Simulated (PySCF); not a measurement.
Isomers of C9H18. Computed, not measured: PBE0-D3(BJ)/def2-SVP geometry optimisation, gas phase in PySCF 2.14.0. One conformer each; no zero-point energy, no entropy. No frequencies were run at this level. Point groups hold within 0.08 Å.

Question: Rank from lowest to highest electronic energy at this level (kcal/mol).
A. `[CH3:1][C:2]([CH3:3])([CH3:4])[CH:5]1[CH2:6][CH2:7][CH2:8][CH2:9]1` with C2–C5–C6–C7 -169°, C5–C6–C7–C8 25°, C6–C7–C8–C9 0°, C7–C8–C9–C5 -25°
B. `[CH2:1]=[C:2]([CH3:3])[CH2:4][C:5]([CH3:6])([CH3:7])[CH2:8][CH3:9]` with C1–C2–C4–C5 -86°, C2–C4–C5–C6 66°, C4–C5–C8–C9 -175° (2,4,4-trimethyl-1-hexene)
C. `[CH3:1][CH2:2][CH2:3][CH2:4][CH2:5][C:6]1([CH3:7])[CH2:8][CH2:9]1` with C1–C2–C3–C4 180°, C2–C3–C4–C5 180°, C3–C4–C5–C6 177°, C4–C5–C6–C7 64°
D. `[CH3:1][C@@H:2]([CH:3]1[CH2:4][CH2:5]1)[C:6]([CH3:7])([CH3:8])[CH3:9]` with C1–C2–C3–C4 -72°

Answer: A (0.0), B (19.0), C (19.7), D (21.4).

As drawn, the highest has a three-membered ring, which the lowest lacks. Neighbours under 2.5 kcal/mol apart (C=C(C)CC(C)(C)CC and CCCCCC1(C)CC1; CCCCCC1(C)CC1 and C[C@@H](C1CC1)C(C)(C)C) can change places with a better method, another conformer or zero-point energy.

```csv
SMILES,E (Eh),E rel (kcal/mol),dipole (D),point group,"A, B, C (MHz)"
CC(C)(C)C1CCCC1,-353.14774,0.0,0.01,Cs,"2722, 1101, 980.0"
C=C(C)CC(C)(C)CC,-353.11751,19.0,0.50,C1,"2213, 1051, 940.0"
CCCCCC1(C)CC1,-353.11640,19.7,0.18,C1,"4268, 558.8, 539.1"
C[C@@H](C1CC1)C(C)(C)C,-353.11366,21.4,0.07,C1,"2352, 1177, 988.1"
```

Time and hardware: 4 timed runs behind this (PBE0-D3(BJ)/def2-SVP geometry optimisation; inputs of 27 atoms) took 99 s to 8.1 min of wall time each, on one thread of AMD EPYC 7B13 or Arm Neoverse V2 (where recorded). Some hosts were shared with other jobs, which can slow a run.
